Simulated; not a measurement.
Task: These are the eigenvalues of the occupied orbitals of an atom or ion with whole-number occupations (eV). All-electron calculation, Dirac Kohn-Sham, BP86, spin-unpolarised, spherical densities, point nucleus. Program: a radial shooting solver on a logarithmic mesh with Libxc functionals.

1s1/2: -93170.80
2s1/2: -16836.80
2p1/2: -16183.69
2p3/2: -13725.76
3s1/2: -4119.651
3p1/2: -3824.667
3p3/2: -3272.393
3d3/2: -2791.637
3d5/2: -2675.060
4s1/2: -992.1782
4p1/2: -863.3830
4p3/2: -726.3290
4d3/2: -517.5164
4d5/2: -491.9446
4f5/2: -220.3705
4f7/2: -214.3772
5s1/2: -214.2445
5p1/2: -168.5494
5p3/2: -140.6781
5d3/2: -75.2773
5d5/2: -71.5053
6s1/2: -49.6713
6p1/2: -37.7264
6p3/2: -33.3808
5f5/2: -15.9767
5f7/2: -15.8106

Which element is it, and in what charge state? The configuration may be excited. Open shells, if any, are shared by 2j + 1.

Result: Z = 84, polonium, charge +3: Po3+ in [Xe] 4f14 5d8 6s2 6p1 5f2. The list shows which subshells hold electrons but not how many an open one holds; the 1s level, -3424 hartree, gives Z - s = 82.8 by -(Z - s)^2/2, which with screening and relativity narrows Z to a few neighbours, and the depths of the outer levels then fix element, charge and occupations together.

Cost: the run behind this took 0.24 s on one thread (processor not recorded).
